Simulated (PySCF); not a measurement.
# Property card for `CC#C[C@H]1CN[SiH2]N1`

Species: C5H10N2Si.
Cartesian coordinates in Å at the GFN2-xTB level; atoms count from 1:
```xyz
18
C5H10N2Si angstrom
C      3.356    0.424    0.227
C      2.024   -0.048   -0.084
C      0.928   -0.470   -0.327
C     -0.429   -0.880   -0.659
C     -1.239   -1.178    0.612
N     -1.773    0.089    1.053
Si    -2.001    1.190   -0.248
N     -1.162    0.167   -1.351
H      3.984    0.391   -0.663
H      3.310    1.451    0.590
H      3.803   -0.203    0.998
H     -0.381   -1.777   -1.296
H     -0.596   -1.613    1.385
H     -2.035   -1.899    0.375
H     -2.373    0.024    1.857
H     -1.390    2.462    0.148
H     -3.351    1.360   -0.794
H     -0.682    0.514   -2.165
```

Among its groups: alkyne and Si–H bond.

**GFN2-xTB geometry**

```
Point group of the GFN2-xTB geometry                  : C1
Rotational constants A, B, C of the GFN2-xTB geometry : 3.275, 0.992, 0.943 GHz
```

**CAM-B3LYP/def2-SVPD ground state and vertical TDDFT (core frozen in the response) (PySCF)**

```
Dipole moment                                                     : 0.73 D
HOMO energy                                                       : -7.97 eV
LUMO energy                                                       : 1.18 eV
HOMO–LUMO gap                                                     : 9.15 eV
Lowest singlet excitation                                         : 5.92 eV (210 nm, f = 0.004)
Lowest triplet excitation (Tamm–Dancoff)                          : 5.48 eV
Static isotropic polarisability                                   : 95.1 au
Electronic spatial extent ⟨r²⟩ about the centre of nuclear charge : 1370 bohr²
```

From PBE0/pcSseg-1 ground state and GIAO shieldings, non-relativistic (PySCF):

```
Lowest Hirshfeld atomic charge                              : -0.25 e on N6/N8
Highest Hirshfeld atomic charge                             : +0.39 e on Si7
13C chemical shifts (computed TMS as zero) by class         : 90.4 (C3), 84.3 (C2), 54.0 (C5), 48.1 (C4), 4.7 (C1) ppm
1H chemical shifts (computed TMS as zero) by class          : 5.37 (H16), 5.25 (H17), 4.24 (H12), 3.58 (H14), 3.54 (H13), 1.99 (H9/H10/H11), 0.24 (H18), -0.22 (H15) ppm
Isotropic shieldings of nuclei other than C and H, by class : 226 (N8), 251 (N6), 376 (Si7) ppm
Mayer bond orders between heavy atoms                       : C1–C2 1.21, C2–C3 2.65, C3–C4 0.94, C4–C5 1.02, C5–N6 0.96, N6–Si7 0.99, Si7–N8 0.98, N8–C4 0.98
```

Monoisotopic mass (most abundant isotopes): 126.0613 u.

The dipole equals about 2.4 × 10⁻³⁰ C·m (1 D = 3.33564 × 10⁻³⁰ C·m). The vertical singlet–triplet gap S1 − T1 is 0.44 eV (TDDFT singlet less Tamm–Dancoff triplet). The polarisability is 14.10 Å³ as a volume (1 au = 0.148185 Å³), or 1.40 au for each of the 68 electrons. The 8 singlets span 5.92 to 6.87 eV, and their oscillator strengths add up to 0.05. No computed singlet falls in the visible range (750 to 380 nm, 1.65 to 3.26 eV); S1 lies 2.66 eV above its blue end. The principal polarisabilities are 79.7, 88.2 and 117.4 au; their mean is the isotropic value. The largest Löwdin shares of the HOMO are 0.45 on N6, 0.10 on C5, 0.09 on Si7 and 0.06 on C2. With B = h/(8π²I), that is 505.379 GHz u Å² over I, the principal moments of inertia are 154.3, 509.3 and 535.9 u Å² (most abundant isotopes); the inertial defect Ic − Ia − Ib is -127.7 u Å² (zero for a rigid planar frame, negative otherwise).

Isolated species at its GFN2-xTB geometry (one conformer only).

Wall time of the runs with 18 atoms in the input: PBE0/pcSseg-1 NMR shielding, 57 s; TDDFT CAM-B3LYP/def2-SVPD, 2.1 min. They ran on one thread of Arm Neoverse N1. Each time covers all that its run computed. The hosts were shared, so the times are rough.
